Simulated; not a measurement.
Ni+, 27 electrons, occupied as [Ne] 3s2 3p5.75 3d9.25 (fractional occupations, a model configuration).

Method: scalar-relativistic Kohn-Sham, r2SCAN, spin-polarised, spherical densities, finite nucleus; open shells are filled with parallel spins first; meta-GGA in the generalised Kohn-Sham scheme; Fermi nuclear charge, rms radius 3.7757 fm; computed with a radial shooting solver on a logarithmic mesh with Libxc functionals.

Energy parts (eV):
| part | energy |
|---|---|
| total | -41360.140 |
| kinetic | 41934.860 |
| electron-nucleus | -99178.663 |
| Hartree | 17611.510 |
| exchange-correlation | -1727.847 |

Orbitals (lengths in bohr, moments of r in powers of bohr; r(90%) holds 90 % of the orbital's charge):
1s up: occ. 1; eigenvalue (eV) -8243.263; r(90%) 0.0966; <r^4> 0.00003994; <1/r> 28.09
1s down: occ. 1; eigenvalue (eV) -8243.067; r(90%) 0.0966; <r^4> 0.00003994; <1/r> 28.09
2s up: occ. 1; eigenvalue (eV) -994.9797; r(90%) 0.379; <r^4> 0.008691; <1/r> 6.088
2s down: occ. 1; eigenvalue (eV) -994.3702; r(90%) 0.378; <r^4> 0.008673; <1/r> 6.090
2p up: occ. 3; eigenvalue (eV) -854.8716; r(90%) 0.352; <r^4> 0.006559; <1/r> 5.959
2p down: occ. 3; eigenvalue (eV) -854.2810; r(90%) 0.352; <r^4> 0.006543; <1/r> 5.961
3s up: occ. 1; eigenvalue (eV) -118.8939; r(90%) 1.11; <r^4> 0.6642; <1/r> 1.909
3s down: occ. 1; eigenvalue (eV) -117.2779; r(90%) 1.12; <r^4> 0.6706; <1/r> 1.905
3p up: occ. 3; eigenvalue (eV) -77.8912; r(90%) 1.21; <r^4> 0.9387; <1/r> 1.756
3p down: occ. 2.75; eigenvalue (eV) -76.3166; r(90%) 1.22; <r^4> 0.9549; <1/r> 1.751
3d up: occ. 5; eigenvalue (eV) -13.7184; r(90%) 1.86; <r^4> 6.598; <1/r> 1.325
3d down: occ. 4.25; eigenvalue (eV) -12.4412; r(90%) 1.94; <r^4> 7.966; <1/r> 1.301

The highest occupied level is 3d down at -12.441 eV. The electron density at the nucleus is 1.975e+04 e/bohr^3 (large components only). The density falls to 0.001 e/bohr^3 at r = 3.35 bohr. Summed over all electrons, <r^2> = 20.15 bohr^2, which gives a Langevin (diamagnetic) susceptibility term of -16 x 10^-6 cm^3/mol. Spin moment in Bohr magnetons: 1.

Time and hardware: the run behind this took 0.17 s of wall time on one thread (processor not recorded).
